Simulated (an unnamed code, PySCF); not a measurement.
Noncovalent pair: H2 (SMILES [H][H]) (first 2 atoms) with C3H6O (SMILES CC(C)=O); geometry from B3LYP-D3(BJ)/def2-TZVP, rigid monomers moved along the line of their centres of mass till H2···O6 is 3.59 Å.
(charge 0, multiplicity 1):
```xyz
12

H     -0.348    -0.232    -0.370
H     -0.255    -0.432     0.342
C      0.641    -0.161     6.155
C      0.452     0.138     4.684
C      0.514     1.594     4.280
O      0.260    -0.742     3.877
H      1.633     0.168     6.477
H     -0.086     0.394     6.752
H      0.533    -1.228     6.336
H      0.416     1.690     3.202
H     -0.288     2.150     4.772
H      1.456     2.039     4.609
```

Interaction energies are E(AB) − E(A) − E(B) at the monomers' geometry in the complex; basis-set methods are counterpoise corrected.

Frozen-core correlation.

Codes used: unnamed code; PySCF for the dispersion terms. Each number belongs to the level named beside it.

PBE/def2-TZVPPD gives -0.35 kcal/mol for the interaction energy.

Predict the shift from PBE, with its sign, for: PBE-D3(BJ)/def2-TZVPPD, r2SCAN/def2-TZVPPD, PBE0/def2-TZVPPD, wB97M-V/def2-TZVPPD, MP2/aug-cc-pVDZ, CCSD(T)/aug-cc-pVDZ.

PBE-D3(BJ)/def2-TZVPPD -0.13; r2SCAN/def2-TZVPPD 0.11; PBE0/def2-TZVPPD 0.03; wB97M-V/def2-TZVPPD -0.02; MP2/aug-cc-pVDZ 0.01; CCSD(T)/aug-cc-pVDZ 0.00 kcal/mol. 3 of 6 lie above PBE; the widest gap is to PBE-D3(BJ)/def2-TZVPPD.
